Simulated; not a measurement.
Values are calculated unless marked as measured or tabulated.
Hs2+, configuration [Rn] 5f14 6d5 7s1. Level of theory: non-relativistic Kohn-Sham, PBE, spin-unpolarised, spherical densities, point nucleus; relativity is left out, which matters for an element this heavy (a radial shooting solver on a logarithmic mesh with Libxc functionals).

X-ray form factor f0, the Fourier transform of the density (f0(0) = 106):

| sin(theta)/lambda (1/angstrom) | f0 (electrons) |
|---|---|
| 0.05 | 104.810 |
| 0.1 | 101.591 |
| 0.15 | 97.114 |
| 0.2 | 92.097 |
| 0.25 | 86.997 |
| 0.3 | 82.060 |
| 0.4 | 73.095 |
| 0.5 | 65.482 |
| 0.6 | 59.040 |
| 0.8 | 48.797 |
| 1 | 41.313 |
| 1.25 | 34.778 |
| 1.5 | 29.920 |
| 2 | 21.980 |

The calculation behind this needed 0.14 s on one thread (processor not recorded).
